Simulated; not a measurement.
Job for the program: U-PBE/cc-pVTZ on CH7BO (SMILES BC.O), a point of a bond scan (R = 1.323 Å).

Input:
```yaml
crystal:
  periodic: [false, false, false]
  atoms:
    - {symbol: B, position_ang: [0.67230456, -0.24457985, -0.23167680]}
    - {symbol: H, position_ang: [1.38250636, -1.05282999, 0.53837208]}
    - {symbol: H, position_ang: [1.32603407, 0.52453290, -0.89494853]}
    - {symbol: C, position_ang: [-0.64248602, -0.83071409, -0.90081973]}
    - {symbol: H, position_ang: [-1.27088099, -0.07313833, -1.38419895]}
    - {symbol: H, position_ang: [-1.26912320, -1.39563636, -0.20494978]}
    - {symbol: H, position_ang: [-0.34904936, -1.52575781, -1.69518252]}
    - {symbol: O, position_ang: [0.04800893, 0.85380800, 1.02715023]}
    - {symbol: H, position_ang: [-0.45284351, 1.56013533, 0.59703885]}
    - {symbol: H, position_ang: [0.80724234, 1.26593675, 1.45997373]}
basis:
  gaussian:
    orbitals: cc-pVTZ
hamiltonian:
  xc: {name: PBE}
magnetization: {spin_polarized: true, initial_magnetization: 0}
```

It printed:

```
WARN dft: RAYON_NUM_THREADS=1 ignored (pool sized by the plan → 1); use --threads N
Functional definition: PBE
integrals: 0.07 GiB planned
963 factors; their error is unknown
mean field: 0.83 GiB planned
mean field evaluation 1: about -3858.6689 eV, gradient 5.3e1 eV
mean field evaluation 2: about -3836.4995 eV, gradient 8.4e1 eV
mean field evaluation 4: about -3870.2915 eV, gradient 7.5e0 eV
mean field evaluation 8: about -3870.5121 eV, gradient 6.5e-2 eV
mean field evaluation 16: about -3870.4896 eV, gradient 2.0e-5 eV
mean field -3870.48956210 eV, -142.2378678953 hartree, gradient 2.0e-5 eV, S^2 0.000000; 0 other end points of the search recorded, 0 dependent functions left out
reference -3870.48960076 eV, -142.2378693160 hartree; 13, 13 occupied and 175, 175 virtual orbitals, 963 factors
Total energy: -3870.48960076 eV, -142.2378693160 hartree
```

The calculation finished and met its thresholds.

Cost: about 4 core-seconds (a rough figure).
